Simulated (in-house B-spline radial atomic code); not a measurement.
Ionisation energies with and without relativity, with size and susceptibility from the Dirac run. Dirac energy differences include first-order Breit, QED and recoil terms. NIST's values go from ground level to ground level; the uncertainty of those that are theory runs from under 0.1 % in few-electron ions to several per cent in heavy many-electron ones. Computed with a radial B-spline atomic code at the basis-set limit: non-relativistic Hartree-Fock and Dirac-Hartree-Fock, averages of the configuration (point nuclei without relativity, finite nuclei with it).

| ion | configuration | configuration after | ionisation non-relativistic (eV) | ionisation Dirac Breit and QED (eV) | tabulated value (eV) | tabulated kind | radius at density 0.001 (bohr) | diamagnetic susceptibility (10⁻⁶ cm³/mol) |
| --- | --- | --- | --- | --- | --- | --- | --- | --- |
| Ni2+ | [Ar] 3d8 | [Ar] 3d7 | 34.78 | 34.50 | 35.187 | measured | 2.875 | -12.151 |
| Rb2+ | [Ar] 3d10 4s2 4p5 | [Ar] 3d10 4s2 4p4 | 39.04 | 39.10 | 39.247 | semi-empirical | 3.411 | -20.752 |
| Pm2+ | [Xe] 4f5 | [Xe] 4f4 | 22.73 | 19.23 | 22.44 | semi-empirical | 3.537 | -32.531 |
| Md2+ | [Rn] 5f13 | [Rn] 5f12 | 33.41 | 24.12 | 24.3 | semi-empirical | 3.444 | -40.687 |

Run times: 16 timed runs behind this took 0.04 to 2.3 s of wall time each (median 0.66 s), on one thread (processor not recorded).
